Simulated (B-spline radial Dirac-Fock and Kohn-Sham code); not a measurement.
# Md⁶⁺: non-radiative channels of the K vacancy

System: mendelevium as Md⁶⁺, configuration 1s2 2s2 2p6 3s2 3p6 3d10 4s2 4p6 4d10 4f14 5s2 5p6 5d10 5f9 6s2 6p6.

The run's input, task.json:

```json
{"items": [{
  "Z": 101,
  "q": 6,
  "cfg": [[1, 0, 2], [2, 0, 2], [2, 1, 6], [3, 0, 2], [3, 1, 6], [3, 2, 10], [4, 0, 2], [4, 1, 6], [4, 2, 10], [4, 3, 14], [5, 0, 2], [5, 1, 6], [5, 2, 10], [5, 3, 9], [6, 0, 2], [6, 1, 6]],
  "A": 258,
  "rrms": 5.8921,
  "do": ["binding", "quiet", "decay"],
  "holes": ["K", "L1", "L2", "L3", "M1", "M2", "M3", "M4", "M5", "N1", "N2", "N3", "N4", "N5", "N6", "N7"]
}]}
```

Command: `python xray_run.py task.json out`

The computed values come from a radial finite-basis atomic code: one-electron (LDA, Dirac) transition rates at Dirac-Fock energies. Kinetic energies are configuration averages from the vacuum level; the two-hole energies are estimated from single-hole states. The rates lack the Breit term, which in heavy atoms raises K-L1L1 and K-L1L2.

```
transition  kinetic energy (eV)  width (meV)  share (%)
    K-L1L1              88246.2          279       11.3
    K-L1L2              89205.8          479       19.4
    K-L2L2              90042.1         23.5        1.0
    K-L1L3              95347.2          189        7.6
    K-L2L3              96232.0          397       16.0
    K-L3L3             102360.0          109        4.4
    K-L1M1             109426.8          116        4.7
    K-L1M2             109841.0          114        4.6
    K-L2M1             110370.5         80.0        3.2
    K-L1M3             111314.9         48.9        2.0
    K-L2M3             112265.2         86.9        3.5
    K-L1N1             114922.7         31.9        1.3
    K-L1N2             115121.7         31.5        1.3
    K-L3M1             116462.2         29.9        1.2
    K-L3M2             116883.5         71.2        2.9
    K-L3M3             118360.7         47.7        1.9
```

The listed channels hold 86 % of the non-radiative rate. Summed by principal shells, of 2.48 eV in all: KLL 59.6 %, KLM 26.0 %, KLN 7.1 %, KMM 2.7 %, KLO 1.9 %, KMN 1.5 %.
